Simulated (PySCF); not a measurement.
Fill in the blanks.

Species: (Me2Al-mu-Ph)2, C16H22Al2.
Structure used (PBE0-D3(BJ)/def2-SVP), in Å, numbered top down from 1:
```xyz
40
C16H22Al2 angstrom
Al     0.5773    1.0632   -0.5842
C      1.9474    0.8099   -1.9710
C     -0.0096    2.8449    0.0056
C     -1.1730   -0.0202   -1.1990
C     -2.3648    0.7386   -1.1567
C     -3.3105    0.6859   -2.1774
C     -3.0898   -0.1353   -3.2823
C     -1.9258   -0.9002   -3.3626
C     -0.9879   -0.8397   -2.3362
Al    -0.6642   -0.9518    0.6658
C     -1.9869   -0.3657    1.9974
C     -0.2996   -2.8474    0.2961
C      1.2057   -0.0206    1.1599
C      2.3428   -0.8378    0.9643
C      3.3758   -0.9000    1.8946
C      3.3027   -0.1388    3.0616
C      2.1986    0.6807    3.2923
C      1.1712    0.7352    2.3538
H      2.9013    1.2735   -1.6677
H      2.1569   -0.2490   -2.1945
H      1.6351    1.2854   -2.9163
H     -0.4244    3.4207   -0.8391
H     -0.7856    2.8131    0.7886
H      0.8378    3.4227    0.4119
H     -2.5556    1.3875   -0.2977
H     -4.2216    1.2855   -2.1121
H     -3.8295   -0.1804   -4.0860
H     -1.7516   -1.5450   -4.2273
H     -0.0831   -1.4486   -2.4184
H     -1.7366   -0.7575    2.9979
H     -2.9929   -0.7395    1.7418
H     -2.0610    0.7309    2.0873
H      0.0282   -3.3689    1.2113
H     -1.2079   -3.3569   -0.0676
H      0.4848   -3.0007   -0.4633
H      2.4197   -1.4432    0.0567
H      4.2403   -1.5429    1.7123
H      4.1115   -0.1854    3.7955
H      2.1390    1.2778    4.2054
H      0.3134    1.3832    2.5523
```

```json
{"property": "point group", "level": "PBE0-D3(BJ)/def2-SVP", "value": "?"}
{"property": "rotational constants A, B, C", "level": "PBE0-D3(BJ)/def2-SVP", "value": "0.629, 0.244, 0.239 GHz"}
{"property": "dipole moment", "level": "PBE0/pcSseg-1 (pcSseg-2 on Al)", "value": "?"}
{"property": "HOMO energy", "level": "PBE0/pcSseg-1 (pcSseg-2 on Al)", "value": "?"}
{"property": "LUMO energy", "level": "PBE0/pcSseg-1 (pcSseg-2 on Al)", "value": "?"}
{"property": "13C chemical shifts (computed TMS as zero) by class", "level": "GIAO PBE0/pcSseg-1 (pcSseg-2 on Al)", "value": "?"}
{"property": "1H chemical shifts (computed TMS as zero) by class", "level": "GIAO PBE0/pcSseg-1 (pcSseg-2 on Al)", "value": "8.50 (H25/H29/H36/H40), 7.66 (H27/H38), 7.56 (H26/H28/H37/H39), -0.58 (H19/H20/H21/H22/H23/H24/H30/H31/H32/H33/H34/H35) ppm"}
{"property": "isotropic shieldings of nuclei other than C and H, by class", "level": "GIAO PBE0/pcSseg-1 (pcSseg-2 on Al)", "value": "411 (Al1/Al10) ppm"}
```

The electronic properties come from PySCF, for the isolated species, density fitting. NMR classes are plain means over equivalent atoms (diastereotopic ones count apart unless rotation or inversion swaps them), as if these changed places fast; in this geometry the members of some classes differ.

Give the point group.

C2v.

What are the 13C chemical shifts (computed TMS as zero) by class?

161.5 (C5/C9/C14/C18), 140.8 (C7/C16), 137.5 (C4/C13), 132.3 (C6/C8/C15/C17), -5.4 (C2/C3/C11/C12) ppm.

Give the LUMO energy.

-1.33 eV.

The dipole moment?

0.36 D.

Give the HOMO energy.

-7.17 eV.

With B = h/(8π²I), that is 505.379 GHz u Å² over I, the principal moments of inertia are 803.0, 2067.4 and 2118.1 u Å² (most abundant isotopes). In atomic units the dipole is 0.14 e·bohr (1 au = 2.5417 D). A dipole of 0.36 D is allowed in C2v, and pure rotational transitions are dipole-allowed. The rotational constants make it an asymmetric top with κ = (2B − A − C)/(A − C) = -1.0, nearer the prolate limit (−1).

For the geometry optimisation (PBE0-D3(BJ)/def2-SVP), on 2 threads of an Intel Xeon 6975P-C, shared host with 192 logical CPUs at a one-minute load of 59, this took 23 min wall, 51 min CPU and 4.1 GiB of memory at its peak.

One conformer stands for the species.

Dipole moments in a basis without diffuse functions can be off by tens of per cent, above all for small hydrides.
